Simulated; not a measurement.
PBE against PBE0 for [H7OSi2]+ (SMILES [SiH3][OH+][SiH3]), multiplicity 1. Each level is taken at its own relaxed geometries (where no basis is named, def2-TZVP; correlated levels with the program's default frozen cores; DFT functionals carry a dispersion term only where D3 is named).

The structure compared is the lowest at PBE0 among those that both levels reach and that pass the checks made (modes over 15 cm⁻¹, clear bonding, no singlet with degenerate open orbitals and, where defined, T1 under 0.022 for singlets or 0.03 for open shells and <S²> within 0.1 of the pure value). Its geometry at PBE:

```xyz
10

Si     1.0269    -0.1948     1.2652
O     -0.4854     0.1785     0.3471
Si    -0.7570     0.0966    -1.4436
H      1.8977    -0.6001     0.1366
H      1.3813     1.0878     1.9156
H      0.6269    -1.2831     2.1869
H     -1.2604     0.4625     0.8717
H     -0.5154    -1.3288    -1.7643
H      0.2514     1.0360    -1.9852
H     -2.1662     0.5451    -1.5301
```
Charge +1, spin multiplicity 1.

| quantity | PBE | PBE0 | MP2 |
|---|---|---|---|
| mean O–H bond (Å) | 0.978 | [?] | 0.973 |
| mean O–Si bond (Å) | 1.811 | [?] | 1.795 |
| mean Si–H bond (Å) | 1.481 | [?] | 1.463 |
| highest mode (cm⁻¹) | 3647 | [?] | 3730 |
| harmonic zero-point energy (kcal/mol) | 40.10 | [?] | 42.47 |

Task: Estimate the withheld PBE0 values from the levels shown.

Result: 
- mean O–H bond (Å), PBE0: 0.968
- mean O–Si bond (Å), PBE0: 1.790
- mean Si–H bond (Å), PBE0: 1.472
- highest mode (cm⁻¹), PBE0: 3782
- harmonic zero-point energy (kcal/mol), PBE0: 41.49

PBE − PBE0: mean O–H bond (Å) +0.010; mean O–Si bond (Å) +0.020; mean Si–H bond (Å) +0.010; highest mode (cm⁻¹) -136; harmonic zero-point energy (kcal/mol) -1.39.

The ab initio and DFT runs are restricted. MP2 started from a stationary point reached with PBE/def2-TZVP. Only some starts were tried; other isomers or loose complexes may lie lower. Modes are matched by rank, not by symmetry. 

PBE0 is itself an approximate functional, so these are differences between two approximations. Differences are taken before rounding.
Bonds are judged by distance (1.2 times the sum of covalent radii, 1.32 for bridging hydrogen, 1.5 where pieces are held stiffly; atoms across a flat four-ring of two O, N, S or halogen bridges, and doubly bridged s-block atoms, are not joined).
